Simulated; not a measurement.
Mean bond length (Å) of eight boron compounds: PBE-D3(BJ) beside B3LYP-D3(BJ), computed with an electronic-structure code for isolated molecules in the bases named; differences from unrounded values. The eight are the first of their class met in an unordered collection, after screening for sound electronic states; none was chosen by its value. Each level has its own optimised geometry.

| molecule | basis | B3LYP-D3(BJ) | PBE-D3(BJ) | difference |
|---|---|---|---|---|
| C2H4BN3, SMILES NB1N=CC=N1 | def2-SVP | 1.271 | 1.278 | 0.007 |
| N-ethyl-methylboronamidic acid (C3H10BNO), SMILES B(O)(C)NCC | def2-SVP | 1.211 | ? | ? |
| C2H6BF2N, SMILES B(CF)(N)CF | def2-SVP | 1.255 | 1.262 | 0.007 |
| C₃H₄BFO, SMILES FB(O)C=C=C | def2-SVP | 1.236 | 1.244 | 0.008 |
| C4H8BN, SMILES NB1CC=CC1 | def2-SVP | 1.258 | 1.264 | 0.006 |
| C₃H₇BO₂, SMILES [C@H]1(O)B(C)OC1 | def2-SVP | 1.272 | ? | ? |
| B(F)(OMe)(SMe) (C2H6BFOS), SMILES COB(F)SC | def2-SVP | 1.304 | 1.311 | 0.007 |
| C3H7BO3, SMILES [C@@H]1(B(OCC1)O)O | def2-SVP | 1.264 | ? | ? |

Question: Complete the blanks. (Estimate from the structure and the level; the computed values follow.)

Answer: 
- C3H7BO3, SMILES [C@@H]1(B(OCC1)O)O, PBE-D3(BJ): 1.271
- C3H7BO3, SMILES [C@@H]1(B(OCC1)O)O, difference: 0.007
- N-ethyl-methylboronamidic acid (C3H10BNO), SMILES B(O)(C)NCC, PBE-D3(BJ): 1.217
- N-ethyl-methylboronamidic acid (C3H10BNO), SMILES B(O)(C)NCC, difference: 0.007
- C₃H₇BO₂, SMILES [C@H]1(O)B(C)OC1, PBE-D3(BJ): 1.279
- C₃H₇BO₂, SMILES [C@H]1(O)B(C)OC1, difference: 0.007

PBE-D3(BJ) lies below B3LYP-D3(BJ) in 0 and above it in 8 of the eight; the mean signed difference is 0.007 and the largest 0.008 Å.
